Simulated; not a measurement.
Coupled-cluster run, `[CH3][AlH][S][GaH2]`.

```yaml
crystal:
  periodic: [false, false, false]
  atoms:
    - {symbol: C, position_ang: [0.251757, 2.182842, -0.847668]}
    - {symbol: Al, position_ang: [-0.200352, 0.350613, -0.378357]}
    - {symbol: S, position_ang: [0.913908, -0.608461, 1.243484]}
    - {symbol: Ga, position_ang: [-0.018582, -2.606755, 1.295585]}
    - {symbol: H, position_ang: [0.550105, 2.249780, -1.899130]}
    - {symbol: H, position_ang: [1.063412, 2.585253, -0.238146]}
    - {symbol: H, position_ang: [-0.618565, 2.836962, -0.729625]}
    - {symbol: H, position_ang: [-1.336942, -0.472554, -1.115447]}
    - {symbol: H, position_ang: [-1.167341, -2.944062, 0.292781]}
    - {symbol: H, position_ang: [0.562610, -3.573618, 2.376522]}
basis:
  gaussian: {orbitals: def2-SVP}
correlation: {method: ccsd_t}
```

```sh
$ dft run in.yaml --threads 4 --pin off --events-out ev --progress --plain --max-ram 10444MiB
```

Output of the program, abridged:

```
Functional definition: HF
1098 factors; integrals over basis functions are off by at most 1.3e-3 eV
mean field evaluation 1: about -70846.7535 eV, gradient 2.7e1 eV
mean field evaluation 2: about -70846.7594 eV, gradient 2.7e1 eV
mean field evaluation 4: about -70849.0117 eV, gradient 2.7e0 eV
mean field evaluation 8: about -70849.0389 eV, gradient 1.3e-4 eV
mean field -70849.03892111 eV, -2603.6541571474 hartree, gradient 3.1e-6 eV, S^2 0.000000; 0 other end points of the search recorded, 0 dependent functions left out
20 core orbitals not correlated: weight in the atoms' cores, before any rotation towards them, 1.000 or more for the frozen orbitals, at most 0.000 for the correlated occupied ones
reference -70849.03892111 eV, -2603.6541571474 hartree; 16, 16 occupied and 76, 76 virtual orbitals, 1098 factors
second order -15.02663568 eV of doubles, -0.00000000 eV of singles
cycle   1  -15.49448241 eV  change   -4.7e-1 eV  update   1.0e-1
cycle   2  -16.03732508 eV  change   -5.4e-1 eV  update   3.3e-2
cycle   3  -16.12622384 eV  change   -8.9e-2 eV  update   1.6e-2
cycle   4  -16.12147300 eV  change    4.8e-3 eV  update   4.1e-3
cycle   5  -16.11991071 eV  change    1.6e-3 eV  update   1.4e-3
cycle   6  -16.11958376 eV  change    3.3e-4 eV  update   5.4e-4
cycle   7  -16.11942303 eV  change    1.6e-4 eV  update   1.8e-4
cycle   8  -16.11946244 eV  change   -3.9e-5 eV  update   6.1e-5
cycle   9  -16.11946838 eV  change   -5.9e-6 eV  update   2.0e-5
perturbative correction -0.50260126 eV, -0.0184702556 hartree
Total energy: -70865.66099075 eV, -2604.2650069398 hartree
```

Hardware: 4 threads of an AMD EPYC 9R14 on a shared host. Wall time 3.5 s, peak host memory 0.49 GiB.

Correlation energy per correlated electron: -0.519 eV. T1 diagnostic: 0.0123.
